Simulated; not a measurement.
Polarisabilities and homonuclear dispersion coefficients (atomic units). Method: scalar-relativistic Kohn-Sham, LB94 model potential, spin-polarised, spherical densities, finite nucleus; open shells are filled with parallel spins first (spin-orbit coupling, left out, can overturn this in heavy ions); Fermi nuclear charge, rms radius of each element as measured or else 0.836 A^(1/3) + 0.57 fm; computed with a radial shooting solver on a logarithmic mesh with Libxc functionals. Response by self-consistent Sternheimer equations with the Hartree and adiabatic LDA kernel, the relativistic mass of each level held fixed and spin-orbit coupling left out. For heavy and open-shell atoms this level of theory can miss by tens of per cent. "Uncoupled" leaves out the induced potential. Quadrupole and octupole values are given only where no p, d or f shell is open.

species      configuration  alpha1 (bohr^3)  alpha1, uncoupled  alpha2 (bohr^5)  alpha3 (bohr^7)     C6      C8  recommended alpha1
Be                [He] 2s2            42.85              81.52            342.3             5033  250.1   12410      37.74 +/- 0.03
Ta       [Xe] 4f14 5d3 6s2            63.15              126.4                -                -  738.5       -           74 +/- 20
Ra                [Rn] 7s2            168.4              284.9             5078           108500   2903  373700           246 +/- 4
Hf+      [Xe] 4f14 5d1 6s2            42.59              77.00                -                -  394.6       -                   -
C+            [He] 2s2 2p1            6.046              10.09                -                -  14.07       -                   -
Pb2+                  [Hg]            11.90              23.29            37.77            285.4  81.32    1458                   -

Recommended values: Schwerdtfeger and Nagle, table of static dipole polarisabilities (2023 update), measured or computed.

Time and hardware: 6 timed runs behind this took 0.21 to 2.7 s of wall time each (median 1.6 s), on one thread (processor not recorded).
